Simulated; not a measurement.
Isoelectronic series with 18 electrons, each ion in its NIST ground configuration. Calculated with a radial shooting solver on a logarithmic mesh with Libxc functionals: scalar-relativistic Kohn-Sham, PBE, spin-unpolarised, spherical densities, finite nucleus; Fermi nuclear charge, rms radius of each element as measured or else 0.836 A^(1/3) + 0.57 fm. Total energies (hartree) and mean radii <r> (bohr):

| ion | configuration | E (hartree) | 3p | 3s | 2p |
|---|---|---|---|---|---|
| Ra70+ | [Ar] | -19187.6288 | 0.1494 | 0.1489 | 0.05583 |
| Ac71+ | [Ar] | -19696.8790 | 0.1473 | 0.1465 | 0.05506 |
| Th72+ | [Ar] | -20214.6271 | 0.1453 | 0.1442 | 0.05432 |
| Pa73+ | [Ar] | -20742.3208 | 0.1433 | 0.1420 | 0.05358 |
| U74+ | [Ar] | -21278.4244 | 0.1413 | 0.1398 | 0.05287 |
| Np75+ | [Ar] | -21825.2777 | 0.1394 | 0.1376 | 0.05217 |
| Pu76+ | [Ar] | -22380.6123 | 0.1376 | 0.1355 | 0.05148 |
| Am77+ | [Ar] | -22946.5774 | 0.1357 | 0.1335 | 0.05081 |
| Cm78+ | [Ar] | -23523.3330 | 0.1340 | 0.1314 | 0.05015 |
| Bk79+ | [Ar] | -24109.9585 | 0.1322 | 0.1294 | 0.04951 |
| Cf80+ | [Ar] | -24706.9825 | 0.1305 | 0.1275 | 0.04887 |
| Es81+ | [Ar] | -25314.9930 | 0.1289 | 0.1255 | 0.04825 |
| Fm82+ | [Ar] | -25933.8322 | 0.1272 | 0.1236 | 0.04765 |

Cost: 13 timed runs behind this took 0.04 to 0.05 s of wall time each (median 0.04 s), on one thread (processor not recorded).
